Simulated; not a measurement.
```yaml
crystal:
  periodic: [false, false, false]
  atoms:
    - {symbol: C, position_ang: [-5.713495, 1.012412, -0.318929]}
    - {symbol: C, position_ang: [-4.473762, 0.197447, -0.689283]}
    - {symbol: C, position_ang: [-3.633785, -0.212419, 0.525666]}
    - {symbol: C, position_ang: [-2.428739, -1.108731, 0.204163]}
    - {symbol: C, position_ang: [-1.387441, -0.503969, -0.752254]}
    - {symbol: C, position_ang: [-0.783275, 0.836266, -0.304225]}
    - {symbol: C, position_ang: [-0.099541, 0.821614, 1.072978]}
    - {symbol: C, position_ang: [1.031142, -0.204249, 1.238824]}
    - {symbol: C, position_ang: [2.198896, -0.034430, 0.261896]}
    - {symbol: C, position_ang: [3.350425, -1.013608, 0.519427]}
    - {symbol: C, position_ang: [4.499222, -0.944075, -0.492242]}
    - {symbol: C, position_ang: [5.262767, 0.374736, -0.492389]}
    - {symbol: O, position_ang: [6.349146, 0.255404, -1.395643]}
    - {symbol: H, position_ang: [-5.437005, 1.947714, 0.212043]}
    - {symbol: H, position_ang: [-6.386573, 0.440790, 0.354417]}
    - {symbol: H, position_ang: [-6.301920, 1.299170, -1.214075]}
    - {symbol: H, position_ang: [-3.848513, 0.782591, -1.398754]}
    - {symbol: H, position_ang: [-4.778635, -0.717647, -1.245774]}
    - {symbol: H, position_ang: [-4.289055, -0.745039, 1.250495]}
    - {symbol: H, position_ang: [-3.294558, 0.704519, 1.058671]}
    - {symbol: H, position_ang: [-2.797684, -2.062441, -0.234639]}
    - {symbol: H, position_ang: [-1.933721, -1.395714, 1.157511]}
    - {symbol: H, position_ang: [-1.841233, -0.367876, -1.757801]}
    - {symbol: H, position_ang: [-0.573827, -1.247054, -0.901920]}
    - {symbol: H, position_ang: [-0.056785, 1.171573, -1.075919]}
    - {symbol: H, position_ang: [-1.575363, 1.616679, -0.295700]}
    - {symbol: H, position_ang: [-0.861164, 0.644211, 1.863269]}
    - {symbol: H, position_ang: [0.305086, 1.838120, 1.276258]}
    - {symbol: H, position_ang: [0.625419, -1.236663, 1.144481]}
    - {symbol: H, position_ang: [1.421277, -0.138341, 2.278765]}
    - {symbol: H, position_ang: [2.567042, 1.014558, 0.320706]}
    - {symbol: H, position_ang: [1.843401, -0.167933, -0.784325]}
    - {symbol: H, position_ang: [2.942943, -2.048364, 0.523843]}
    - {symbol: H, position_ang: [3.749559, -0.848236, 1.546529]}
    - {symbol: H, position_ang: [4.118127, -1.128069, -1.521026]}
    - {symbol: H, position_ang: [5.233985, -1.751820, -0.287483]}
    - {symbol: H, position_ang: [4.579253, 1.211579, -0.781596]}
    - {symbol: H, position_ang: [5.608093, 0.594782, 0.551400]}
    - {symbol: H, position_ang: [6.810300, 1.112503, -1.417324]}
basis:
  gaussian: {orbitals: def2-TZVP}
magnetization: {spin_polarized: true, initial_magnetization: 2}
hamiltonian: {xc: pbe0, dispersion: d4}
scf: {omitted_lower_state_checks: [starts]}
output: {orbitals: {seedname: orbitals}}
```

```sh
$ dft run in.yaml --threads 6 --pin off --events-out ev --progress --plain --max-ram 7833MiB
```

(1) Does this run fit into the memory that it is given?

Results:

(1) No. It has 559 basis functions, and the program plans for 9 GiB where 8 GiB are given.

Cost: the PBE0-D4/def2-TZVP single point behind this (39 atoms in its input) lasted 4.9 s of wall time on 6 threads of Intel Xeon 6975P-C. The host was shared, and the program was a development build.
